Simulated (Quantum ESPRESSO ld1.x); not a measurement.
Fr L, configuration [Kr] 4d2.

All-electron calculation, non-relativistic Kohn-Sham, LDA (Slater exchange, VWN5 correlation), spin-unpolarised, spherical densities, point nucleus; relativity is left out, which matters for an element this heavy. Program: ld1.x of Quantum ESPRESSO 7.5.

Energy parts (Ry):
total: -41517.2508
kinetic: 41509.8128
electron-nucleus: -90880.4530
Hartree: 8426.6728
exchange-correlation: -573.2834

Orbitals (lengths in bohr, moments of r in powers of bohr; <r^-3> diverges for s and p1/2; r(max) is where P^2 peaks):
orbital  occ.  eigenvalue (Ry)  <r^-3>      <r>  r(max)
1s          2       -6749.4503       -  0.01740   0.012
2s          2       -1305.9265       -  0.07290   0.063
2p          6       -1267.6241   23630  0.06151   0.049
3s          2        -450.6053       -   0.1797   0.169
3p          6        -432.6869    5465   0.1704   0.159
3d         10        -399.7419   985.6   0.1478   0.123
4s          2        -216.1419       -   0.3516   0.347
4p          6        -208.0477    1817   0.3468   0.342
4d          2        -193.6872   316.9   0.3330   0.326
5s          0        -126.6137       -   0.5880   0.608
5p          0        -122.6068   810.6   0.5882   0.608

The highest occupied level is 4d at -2635.2 eV. Virial ratio -V/T = 2.00018.

Time and hardware: the run behind this took 1.4 s of wall time on one thread (processor not recorded).
